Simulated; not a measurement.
**A barrier at the coupled-cluster level**

Start structure (CH9NOSi, closed shell), relaxed at PBE0-D4/def2-TZVP:

Si1  (0.096, 0.092, 0.496)
O2  (-0.200, 0.877, -0.943)
H3  (1.333, -0.720, 0.403)
H4  (-1.061, -0.753, 0.876)
C5  (0.341, 1.395, 1.821)
H6  (-0.433, -1.003, -2.243)
N7  (-0.324, -1.887, -1.761)
H8  (-0.194, 1.833, -0.880)
H9  (-0.547, 2.021, 1.943)
H10  (1.193, 2.044, 1.598)
H11  (0.538, 0.915, 2.784)
H12  (0.430, -2.395, -2.206)
H13  (-1.174, -2.421, -1.889)
(Å)

The step: CH₆OSi ([CH3][SiH2][OH]) + NH₃ → CH₇NSi ([CH3][SiH2][NH2]) + H₂O; bonds formed: Si1–N7, O2–H6; bonds broken: Si1–O2, H6–N7. Program: an electronic-structure code. Basis: def2-TZVPP and def2-QZVPP. Cores are frozen in the correlated methods. Extrapolation: Hartree–Fock as exp(−7.88 √X), correlation as X^−2.97. Energies below are by CCSD(T) at an estimated basis limit (MP2 extrapolated from triple and quadruple zeta, plus CCSD(T) − MP2 in triple zeta).

Q: What are the electronic barrier and the energy of the step, from the start structure to the end structure? (Judge from chemistry; the value comes from the calculation.)

A: Computed: Barrier 1.542 eV; step energy 0.278 eV (uphill); reverse barrier, their difference, 1.264 eV. Barrier and step energy count from the start structure, the reverse barrier from the end structure.

The saddle point: One imaginary mode of 990i cm⁻¹.
| pair | start (Å) | saddle (Å) | end (Å) |
| --- | --- | --- | --- |
| Si1–N7 | 3.03 | 1.89 | 1.75 |
| O2–H6 | 2.30 | 1.29 | 0.97 |
| Si1–O2 | 1.67 | 2.05 | 3.62 |
| H6–N7 | 1.01 | 1.20 | 1.98 |

Zero-point energy (harmonic, PBE0-D4): ZPE is 2.828 eV at the start and 2.782 eV at the saddle, so the barrier goes from 1.542 to 1.495 eV.

T1 diagnostic: at most 0.011.

Labels in which every atom is bracketed show which atoms are joined, not bond orders.

For scale, one of the runs: CCSD(T)/def2-TZVPP, 261 basis functions, launched by `dft run in.yaml --threads 4 --pin off --events-out ev --progress --plain --max-ram 9574MiB`. Hardware: 4 CPU threads of an Arm Neoverse V1, shared host. Wall time 3.1 min; peak host memory 6.3 GiB.
